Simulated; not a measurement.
Trial structure: [Cl4HSi2]+ (intended: bonds 4 Cl–Si, 1 H–Si, 1 Si–Si), every atom displaced at random, sigma 0.10 A.

```xyz
7

Cl     2.1595    -2.0100    -0.0463
Si     1.1916    -0.2560     0.0924
Cl     2.5599     1.4195     0.2878
Si    -1.0355    -0.0561    -0.2000
Cl    -1.8996    -0.4895     1.4249
Cl    -1.5311     1.9723    -0.2396
H     -1.4448    -0.5802    -1.3192
```
Charge +1, spin multiplicity 1.

Method: PBE0/def2-TZVP, restricted.

After 29 energy evaluations the energy has fallen by 34.6 kcal/mol and the intended bonds are there. The end point (C1): very flat minimum (lowest mode 6 cm⁻¹; its symmetry is not resolved).

Final geometry:
Distances (Å): Cl1–Si2 1.974, Si2–Cl3 1.972, Si2–Si4 2.400, Si4–Cl5 2.009, Si4–Cl6 2.002, Si4–H7 1.471; angles (°): Cl1–Si2–Cl3 115.4, Cl1–Si2–Si4 123.5, Cl3–Si2–Si4 121.1, Si2–Si4–Cl5 100.7, Si2–Si4–Cl6 104.3, Si2–Si4–H7 107.1, Cl5–Si4–Cl6 115.0, Cl5–Si4–H7 113.7, Cl6–Si4–H7 114.2.

Bonds are judged by distance (1.2 times the sum of covalent radii, 1.32 for bridging hydrogen, 1.5 where pieces are held stiffly; atoms across a flat four-ring of two O, N, S or halogen bridges, and doubly bridged s-block atoms, are not joined).
